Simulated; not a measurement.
TiCpF3 (C5H5F3Ti), relaxed as a singlet with RKS r2SCAN-D4/def2-SVP, starting from the GFN2-xTB geometry. Force threshold 0.02 eV/Å.

The relaxation made no stability test and no search for a lower SCF solution.

Start:

Cartesian coordinates in Å:
```
Ti 1.1218 0.1405 -0.6230
C -0.0247 -0.6706 1.2076
C -0.6102 -1.2462 0.0546
C -1.1608 -0.2038 -0.7242
C -0.9393 1.0176 -0.0392
C -0.2453 0.7279 1.1562
H 0.3817 -1.2162 2.0514
H -0.7078 -2.3072 -0.1441
H -1.7662 -0.3274 -1.6147
H -1.3428 1.9828 -0.3226
H -0.0176 1.4333 1.9469
F 1.0681 1.0980 -2.0447
F 1.8578 -1.3065 -1.1782
F 2.3852 0.8779 0.2741
```

Task: Estimate the energy that the relaxation releases and the steps that it takes.

Result: 0.33 eV, in 6 steps; 29 s on 4 threads of Arm Neoverse V2 on a shared host. No frequencies were taken in this run, so the end may be a saddle point.

Task: Does the start keep its bonding?

Result: By distances, no bond broke or formed. The bond that changes most is Ti1–C4, from 2.31 to 2.38 Å (atoms count from 1).

Task: Predict the relaxed structure.

Result: 
```xyz
14

Ti    1.1233    0.1384   -0.6214
C    -0.0923   -0.6808    1.2481
C    -0.6722   -1.2584    0.0873
C    -1.2300   -0.2124   -0.6906
C    -1.0060    1.0137   -0.0040
C    -0.3073    0.7236    1.1937
H     0.4626   -1.2139    2.0219
H    -0.6253   -2.3108   -0.1936
H    -1.6980   -0.3179   -1.6705
H    -1.2688    2.0063   -0.3718
H     0.0683    1.4539    1.9110
F     1.0130    1.1267   -2.0694
F     1.8448   -1.3650   -1.1742
F     2.3879    0.8966    0.3335
```
Bond lengths: 5 × C–Ti 2.38 Å; 5 × C–C 1.42 Å; 3 × F–Ti 1.76 Å; 5 × C–H 1.09 Å.
